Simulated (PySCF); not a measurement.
The 2-electron isoelectronic series, spin-free X2C

Calculated with PySCF 2.14 from differences of total energies of unrestricted determinants, without spin-orbit coupling. Each ion has its own even-tempered basis scaled to its charge (16s7p4d3f3g for the first); frozen: nothing. Ionisation energies in eV, correlation energies of the ion in mhartree.

| ion | configuration | UHF | LDA | PBE | PBE0 | r2SCAN | MP2 (all electrons) | CCSD (all electrons) | E_corr MP2 | E_corr CCSD(T) | NIST (with spin-orbit, Breit and QED) |
| --- | --- | --- | --- | --- | --- | --- | --- | --- | --- | --- | --- |
| Po⁸²⁺ | 1s2 (1S) | 105363.4 | 105257.2 | 105378.8 | 105375.1 | 105380.6 | 105365.7 | 105365.7 | -84.9 | -85.2 | 105064.3 ± 0.4 (t) |
| At⁸³⁺ | 1s2 (1S) | 108241.2 | 108133.4 | 108257.9 | 108254.0 | 108259.3 | 108243.6 | 108243.6 | -86.3 | -86.5 | 107930 ± 0.4 (t) |
| Rn⁸⁴⁺ | 1s2 (1S) | 111171.5 | 111062.1 | 111189.7 | 111185.3 | 111190.5 | 111173.9 | 111173.9 | -87.7 | -88.0 | 110846.3 ± 0.5 (t) |
| Fr⁸⁵⁺ | 1s2 (1S) | 114159.7 | 114048.7 | 114179.5 | 114174.7 | 114179.8 | 114162.2 | 114162.2 | -89.2 | -89.5 | 113821.9 ± 0.5 (t) |
| Ra⁸⁶⁺ | 1s2 (1S) | 117204.6 | 117092.0 | 117226.0 | 117220.8 | 117225.7 | 117207.1 | 117207.1 | -90.8 | -91.1 | 116853.5 ± 0.5 (t) |
| Th⁸⁸⁺ | 1s2 (1S) | 123470.3 | 123354.5 | 123495.3 | 123489.3 | 123493.6 | 123472.9 | 123472.9 | -94.0 | -94.3 | 123091 ± 0.6 (t) |
| Pa⁸⁹⁺ | 1s2 (1S) | 126695.1 | 126577.6 | 126722.0 | 126715.5 | 126719.6 | 126697.7 | 126697.7 | -95.8 | -96.1 | 126304.8 ± 0.7 (t) |
| U⁹⁰⁺ | 1s2 (1S) | 129979.6 | 129860.5 | 130008.6 | 130001.5 | 130005.4 | 129982.3 | 129982.3 | -97.7 | -98.0 | 129569.9 ± 0.7 (t) |
| Np⁹¹⁺ | 1s2 (1S) | 133330.7 | 133210.0 | 133361.8 | 133354.2 | 133357.8 | 133333.4 | 133333.4 | -99.5 | -99.9 | 132911 ± 3 (t) |

(1) Interpolate the row of Ac⁸⁷⁺.

Each ion has its own basis, so a series isn't perfectly smooth.

NIST values marked (s) are semi-empirical, (t) theoretical. Open shells are high-spin determinants of the terms that Hund's rules give.

At high Z the X2C-1e correlation energies are inflated by the missing two-electron picture change in the 1s pairs.

## Answers

(1) configuration 1s2 (1S); UHF 120308.2; LDA 120194.0; PBE 120331.4; PBE0 120325.8; r2SCAN 120330.4; MP2 (all electrons) 120310.8; CCSD (all electrons) 120310.8; E_corr MP2 -92.4; E_corr CCSD(T) -92.7; NIST (with spin-orbit, Breit and QED) 119945.7 ± 0.6 (t).
